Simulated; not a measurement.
Calculated with an electronic-structure code (gas phase, PBE0-D4/def2-TZVP geometries, no zero-point term in ΔE). CCSD(T)/CBS is the MP2 limit (def2-TZVPP, def2-QZVPP) plus CCSD(T) − MP2 in def2-TZVPP, frozen cores. This one scheme is used for every species. Functionals use def2-TZVPP. B3LYP here is the variant with VWN-RPA as its local correlation; programs differ in this. One conformer a species, not always the lowest.

Reaction (ligand exchange at the Al–C bond): `[CH3][AlH2]` + `C=CCO` → `C=CC[O][AlH2]` + CH₄

```tsv
level	ΔE (kcal/mol)	difference from CCSD(T)/CBS
PBE0-D4	-32.9	1.9
B3LYP-D4	-36.0	-1.2
PBE	-32.2	2.6
r2SCAN	-34.8	0.0
HF/def2-TZVPP	-36.5	-1.7
CCSD(T)/def2-TZVPP	-35.1	-0.3
SCS-MP2/def2-QZVPP	-36.1	-1.3
HF/CBS(def2)	-36.7	-1.9
MP2/CBS(def2)	-35.6	-0.8
CCSD/CBS(def2)	-34.8	0.0
CCSD(T)/CBS	-34.8	0
```

Largest T1 diagnostic among the species: 0.013.

The D4 term adds −0.9 kcal/mol with B3LYP and −0.5 kcal/mol with PBE0; it sums over pairs of atoms, weighted by their polarisabilities, and B3LYP, whose exchange is more repulsive, gets the larger term.

CCSD(T)/CBS has its own doubt, a few kJ/mol and more with outer-core shells, so smaller differences from it don't rank the levels.

Wall times of runs on species here (5 to 12 atoms): PBE0-D4/def2-TZVPP single point (4 runs), 0.25 to 2.4 s each on 2 to 4 threads; CCSD(T)/def2-QZVPP single point (2 runs), 4.8 s to 6.2 min each on 2 threads. They ran on Arm Neoverse V1 or Arm Neoverse V2 (where recorded). Some hosts were shared, so the times are rough. The program was a development build.
